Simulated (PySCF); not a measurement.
Two species compared at the same levels of theory.

First species: C6H7Cl.
SMILES: `C(=C1\CCC1=C)/Cl`

Second species: C6H6ClF.
Z-matrix (Å and degrees, GFN2-xTB geometry), rows numbered from 1:
```
F 
C   1  1.3522
C   2  1.3233  1  120.59
C   3  1.4923  2  121.50  1  -177.54
C   4  1.4940  3  112.51  2    12.70
C   5  1.3247  4  123.55  3   -12.57
C   2  1.4840  1  114.72  3  -179.98
Cl  7  1.8378  2  108.34  1   -79.11
H   3  1.0790  2  120.30  1     1.00
H   4  1.0967  3  109.51  2  -108.70
H   4  1.0944  3  109.43  2   135.17
H   5  1.0802  4  116.11  3   166.89
H   6  1.0793  5  121.41  4  -179.34
H   7  1.0918  2  111.59  1    34.87
```

Levels: PBE0/def2-SVPD for dipole moment, HOMO energy, LUMO energy, HOMO–LUMO gap, static isotropic polarisability and electronic spatial extent ⟨r²⟩ about the centre of nuclear charge; TDDFT PBE0/def2-SVPD for lowest singlet excitation; TDA PBE0/def2-SVPD for lowest triplet excitation (Tamm–Dancoff); GFN2-xTB for rotational constant A and rotational constant C. Geometries: GFN2-xTB. Each species is one conformer at its optimised geometry, gas phase, non-relativistic unless stated; the electronic structure was computed with PySCF and density fitting.

Values for the first species:

- Dipole moment: 1.95 D
- HOMO energy: -6.59 eV
- LUMO energy: -1.28 eV
- HOMO–LUMO gap: 5.31 eV
- Lowest singlet excitation: 4.97 eV
- Lowest triplet excitation (Tamm–Dancoff): 2.83 eV
- Static isotropic polarisability: 86.4 au
- Electronic spatial extent ⟨r²⟩ about the centre of nuclear charge: 1010 bohr²
- Rotational constant A: 4.280 GHz
- Rotational constant C: 1.119 GHz

Task: Estimate the same properties for the second species, and the change in each.

Result: 
```tsv
property	first	second	second less first
dipole moment	1.95 D	3.25 D	+1.30 D
HOMO energy	-6.59 eV	-7.48 eV	-0.89 eV
LUMO energy	-1.28 eV	-0.97 eV	+0.31 eV
HOMO–LUMO gap	5.31 eV	6.51 eV	+1.20 eV
lowest singlet excitation	4.97 eV	5.54 eV	+0.57 eV
lowest triplet excitation (Tamm–Dancoff)	2.83 eV	4.05 eV	+1.22 eV
static isotropic polarisability	86.4 au	82.7 au	-3.7 au
electronic spatial extent ⟨r²⟩ about the centre of nuclear charge	1010 bohr²	1054 bohr²	+44 bohr²
rotational constant A	4.280 GHz	2.185 GHz	-2.095 GHz
rotational constant C	1.119 GHz	1.132 GHz	+0.013 GHz
```

On the first: In wavenumbers S1 is 40100 cm⁻¹ (1 eV = 8065.54 cm⁻¹). The polarisability is 12.80 Å³ as a volume (1 au = 0.148185 Å³), or 1.44 au for each of the 60 electrons.

On the second: In atomic units the dipole is 1.28 e·bohr (1 au = 2.5417 D). The polarisability is 12.25 Å³ as a volume (1 au = 0.148185 Å³), or 1.22 au for each of the 68 electrons.

Of two timed runs behind this (TDDFT PBE0/def2-SVPD; inputs of 14 atoms), the shorter needed 23 s of wall time and the longer 33 s, on one thread of Arm Neoverse V1 or Arm Neoverse V2. The hosts were shared with other jobs.
